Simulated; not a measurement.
**Ligand exchange: C3H7Cl + C2H10GeSi → C3H10Si + C2H7ClGe**

Species: C3H7Cl `CC(C)Cl`, singlet; C2H10GeSi `C[CH2][GeH2][SiH3]`, singlet; C3H10Si `CC(C)[SiH3]`, singlet; C2H7ClGe `C[CH2][GeH2][Cl]`, singlet. The partners trade Cl for SiH3: C–Cl and Ge–SiH3 bonds give way to C–SiH3 and Ge–Cl.

Shapes, held fixed at every level: PBE0-D4/def2-TZVP. Flexible molecules stand in one conformer, not always the lowest. Programs: an electronic-structure code. Electronic energies: no zero-point or thermal term.

| level | kind | ΔE (kJ/mol) | less CCSD(T)/def2-TZVPP |
| --- | --- | --- | --- |
| HF/def2-TZVPP | Hartree–Fock | -110.8 | -14.4 |
| r2SCAN-D4/def2-TZVPP | meta-GGA | -93.5 | +2.9 |
| wB97M-V/def2-TZVPP | range-separated hybrid | -100.8 | -4.4 |
| B2PLYP/def2-TZVPP | double hybrid | -97.8 | -1.4 |
| MP2/def2-TZVPP | perturbation theory | -103.4 | -7.0 |
| CCSD/def2-TZVPP | coupled cluster or CI | -98.7 | -2.3 |
| CCSD(T)/def2-TZVPP | coupled cluster or CI | -96.4 | 0.0 |

The highest level, CCSD(T)/def2-TZVPP, gives ΔE = -96.4 kJ/mol; the levels span -110.8 to -93.5. The column of differences is taken from that level and isn't an error. No measured value is set beside it here. Relativity is left out for Ge. Outer-core shells of Ge are correlated, in sets that cover them unevenly.

Time and hardware: 19 timed runs behind this (inputs of 11 to 14 atoms) needed 2.6 s to 6.8 min of wall time each (median 7.5 s), on 2 to 4 threads of various AMD EPYC and Arm Neoverse processors (where recorded), plus one NVIDIA H100 GPU for 4 of the runs. Some hosts and some GPUs were shared with other jobs. The program was a development build.
